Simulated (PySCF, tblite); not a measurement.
Isomers of C5H9F2O2 (doublet state), one GFN2-xTB conformer each. Single-point energies are computed at B3LYP/pcH-1 (PySCF, gas phase, no added dispersion term), electronic only. GFN2-xTB treats the open shell by occupation alone, and not every SCF solution was tested for stability.

**Question.** Rank them by B3LYP/pcH-1 energy, lowest first (kcal/mol).
A. `[CH3:1][C@@H:2]([CH:3][CH2:4][OH:5])[O:6][CH:7]([F:8])[F:9]` (doublet state) with C1–C2–C3–C4 62°, C2–C3–C4–O5 144°, C3–C4–O5–H -58°, C1–C2–O6–C7 171°, C2–O6–C7–F8 80°
B. `[CH2:1][C@H:2]([CH2:3][O:4][CH3:5])[O:6][CH:7]([F:8])[F:9]` (doublet state) with H–C1–C2–C3 -60° and 120°, C1–C2–C3–O4 161°, C2–C3–O4–C5 -177°, C1–C2–O6–C7 -160°, C2–O6–C7–F8 80°

**Answer.** A (0.0), B (11.7).

As drawn, the lower has an O–H bond, which the higher lacks. GFN2-xTB itself gives, in the same order: 0.0, 9.5. Both levels put the same isomer lowest.

**Question.** What happens when harmonic zero-point energies from GFN2-xTB frequencies are added?

**Answer.** 
```json
{"SMILES": "C[C@@H]([CH]CO)OC(F)F", "ZPE (kcal/mol)": "84.9", "electronic (kcal/mol)": "0.0", "with ZPE (kcal/mol)": "0.0"}
{"SMILES": "[CH2][C@H](COC)OC(F)F", "ZPE (kcal/mol)": "83.9", "electronic (kcal/mol)": "11.7", "with ZPE (kcal/mol)": "10.8"}
```

The zero-point energies span 1.0 kcal/mol. The order is unchanged.

Wall-clock times with 18 atoms in the input: PySCF (2 runs), 1.7 to 2 min each. They ran on one thread of Arm Neoverse V1 or Arm Neoverse V2. Each time covers all that its run computed. The hosts were shared, so the times are rough.
